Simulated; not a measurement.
The rutherfordium ion Rf3+, 101 electrons, occupied as [Rn] 5f14 7s1.

Calculated with a radial shooting solver on a logarithmic mesh with Libxc functionals: scalar-relativistic Kohn-Sham, BLYP, spin-polarised, spherical densities, finite nucleus; open shells are filled with parallel spins first (spin-orbit coupling, left out, can overturn this in heavy ions); Fermi nuclear charge, rms radius 5.95 fm (estimated from 0.836 A^(1/3) + 0.57 fm).

Energy parts (hartree):
| part | energy |
|---|---|
| total | -38460.7650 |
| kinetic | 48104.2864 |
| electron-nucleus | -99896.5561 |
| Hartree | 13924.6851 |
| exchange-correlation | -593.1804 |

Orbitals (lengths in bohr, moments of r in powers of bohr; <r^-3> diverges for s and p1/2):
orbital,occ.,eigenvalue (hartree),<r^4>,<1/r>,<r^-3>
1s up,1,-5794.833,9.864e-08,156.3,-
1s down,1,-5794.832,9.864e-08,156.3,-
2s up,1,-1139.604,0.00001262,36.93,-
2s down,1,-1139.604,0.00001262,36.93,-
2p up,3,-898.2707,0.00001337,28.36,81680
2p down,3,-898.2704,0.00001337,28.36,81680
3s up,1,-299.3927,0.0004447,13.40,-
3s down,1,-299.3924,0.0004447,13.40,-
3p up,3,-234.1742,0.0005947,11.05,20820
3p down,3,-234.1740,0.0005947,11.05,20820
3d up,5,-188.0902,0.0004696,10.07,2028
3d down,5,-188.0899,0.0004696,10.07,2028
4s up,1,-82.32973,0.008483,5.875,-
4s down,1,-82.32930,0.008483,5.875,-
4p up,3,-61.14621,0.01275,4.963,5831
4p down,3,-61.14572,0.01275,4.963,5831
4d up,5,-43.58308,0.01556,4.466,529.8
4d down,5,-43.58254,0.01556,4.466,529.8
4f up,7,-26.28610,0.01512,4.123,123.3
4f down,7,-26.28561,0.01512,4.123,123.3
5s up,1,-20.28549,0.1323,2.745,-
5s down,1,-20.28488,0.1323,2.745,-
5p up,3,-13.40254,0.2309,2.303,1559
5p down,3,-13.40187,0.2309,2.303,1559
5d up,5,-7.26591,0.4315,1.943,120.5
5d down,5,-7.26487,0.4313,1.943,120.5
6s up,1,-3.87561,2.991,1.174,-
6s down,1,-3.87275,2.978,1.175,-
6p up,3,-2.25207,7.981,0.8999,246.9
6p down,3,-2.24532,7.855,0.9027,248.6
5f up,7,-1.67928,2.134,1.412,16.44
5f down,7,-1.67689,2.102,1.413,16.47
7s up,1,-1.04702,91.27,0.4674,-
7s down,0,-1.02229,92.71,0.4667,-
6d up,0,-0.99602,42.91,0.5872,9.599
6d down,0,-0.97742,42.31,0.5917,9.837
7p up,0,-0.72233,239.0,0.3674,41.62

The highest occupied level is 7s up at -28.491 eV. Spin moment in Bohr magnetons: 1. The density falls to 0.001 e/bohr^3 at r = 3.80 bohr. The spin density at the nucleus is 830.3 e/bohr^3 (1s 2.4, 2s 0.7, 3s 0.4, 4s -0.1, 5s 0.6, 6s -4.9, 7s 831.3). The electron density at the nucleus is 1.952e+07 e/bohr^3 (large components only). For comparison, the ionisation energy in NIST's Atomic Spectra Database is 31.87 eV (theoretical). In exact Kohn-Sham theory the highest level is minus the ionisation energy, but local and semilocal functionals leave it too shallow, through self-interaction and a potential that decays too fast; potentials with the right tail come closer. Summed over all electrons, <r^2> = 51.26 bohr^2, which gives a Langevin (diamagnetic) susceptibility term of -40.6 x 10^-6 cm^3/mol.

The calculation behind this took 0.44 s of wall time on one thread of Intel Xeon Platinum 8488C. The host was shared with other jobs, which can slow a run.
